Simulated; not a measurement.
Exchange energies: the exact (Fock) value of the Kohn-Sham orbitals and density-functional approximations, in hartree. Species: Fr+ [Rn]; C3+ [He] 2s1; Cl2+ [Ne] 3s2 3p3; K4+ [Ne] 3s2 3p3. Calculated with a radial shooting solver on a logarithmic mesh with Libxc functionals: non-relativistic Kohn-Sham, exchange-only B88, spin-polarised, spherical densities, point nucleus. Every spin shell is full or empty, so the densities are truly spherical. Functionals are evaluated on that one density, not self-consistently.

functional       Fr+       C3+      Cl2+       K4+
exact       -394.214  -3.94393  -26.8861  -31.1342
LDA          -379.61   -3.4188   -24.770   -28.732
B88          -394.29   -3.9319   -26.882   -31.130
PBE          -392.71   -3.8933   -26.738   -30.961
RPBE         -393.14   -3.9568   -26.886   -31.127
PW86         -392.40   -3.9617   -27.012   -31.266
AM05         -380.32   -3.5341   -25.033   -29.027
SOGGA        -387.17   -3.7165   -25.944   -30.061
G96          -395.90   -3.9397   -26.908   -31.167
EV93         -391.91   -4.1171   -27.199   -31.464
APBE         -394.95   -3.9550   -27.040   -31.305
TPSS         -392.29   -3.9585   -26.938   -31.187
revTPSS      -390.52   -3.9535   -26.754   -30.969
SCAN         -394.26   -3.9399   -26.959   -31.216
r2SCAN       -393.31   -3.9381   -26.887   -31.129
MVS          -394.35   -3.9348   -26.825   -31.057

Run times: 4 timed runs behind this needed 0.07 to 0.3 s of wall time each, on one thread (processor not recorded).
